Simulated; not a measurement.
Species: Rg. Configuration: [Rn] 5f14 6d10 7s(up 0.625, down 0.375) (fractional occupations, a model configuration). Method: non-relativistic Kohn-Sham, r2SCAN, spin-polarised, spherical densities, point nucleus; meta-GGA in the generalised Kohn-Sham scheme; relativity is left out, which matters for an element this heavy; computed with a radial shooting solver on a logarithmic mesh with Libxc functionals.

Normalised radial functions P(r) = r R(r), r in bohr:

r           6s up  7s down
0.001648   0.0701   0.0194
0.001949   0.0800   0.0221
0.002288   0.0901   0.0249
0.002685   0.1008   0.0278
0.00315    0.1117   0.0308
0.003727   0.1228   0.0339
0.004373   0.1325   0.0366
0.005132   0.1404   0.0388
0.006071   0.1456   0.0402
0.007124   0.1460   0.0403
0.008361   0.1405   0.0388
0.009811   0.1272   0.0351
0.01161    0.1030   0.0285
0.01362    0.0690   0.0191
0.01598    0.0239   0.0066
0.01891   -0.0340  -0.0094
0.02219   -0.0954  -0.0264
0.02604   -0.1560  -0.0431
0.03056   -0.2059  -0.0569
0.03614   -0.2333  -0.0644
0.04242   -0.2220  -0.0613
0.04978   -0.1646  -0.0454
0.05888   -0.0544  -0.0149
0.0691     0.0833   0.0232
0.08109    0.2206   0.0611
0.09516    0.3120   0.0862
0.1126     0.3087   0.0850
0.1321     0.1860   0.0507
0.155     -0.0329  -0.0100
0.1834    -0.2851  -0.0795
0.2152    -0.4333  -0.1196
0.2525    -0.3958  -0.1075
0.2963    -0.1521  -0.0382
0.3506     0.2309   0.0682
0.4114     0.5412   0.1511
0.4828     0.6247   0.1666
0.5711     0.3877   0.0898
0.6702    -0.0734  -0.0456
0.7865    -0.5867  -0.1827
0.9229    -0.9722  -0.2602
1.092     -1.1247  -0.2371
1.281     -1.0350  -0.1175
1.503     -0.8023   0.0630
1.779     -0.5201   0.2658
2.087     -0.2953   0.4278
2.449     -0.1436   0.5344
2.874     -0.0590   0.5781
3.4       -0.0190   0.5614
3.99      -0.0052   0.4992
4.682     -0.0011   0.4080
5.539     -0.0002   0.3002
6.5       0.0000   0.2027
7.628     0.0000   0.1227
8.951     0.0000   0.0659
10.59     0.0000   0.0297
12.43     0.0000   0.0120

6s up: eigenvalue -73.389 eV, 5 radial nodes at r = 0.0172, 0.0629, 0.152, 0.318, 0.655 bohr, <r> = 1.20 bohr, 90 % of the charge inside 1.69 bohr. 7s down: eigenvalue -3.445 eV, 6 radial nodes at r = 0.0172, 0.0629, 0.151, 0.316, 0.637, 1.43 bohr, <r> = 3.70 bohr, 90 % of the charge inside 5.60 bohr.

The calculation behind this took 0.3 s of wall time on one thread (processor not recorded).
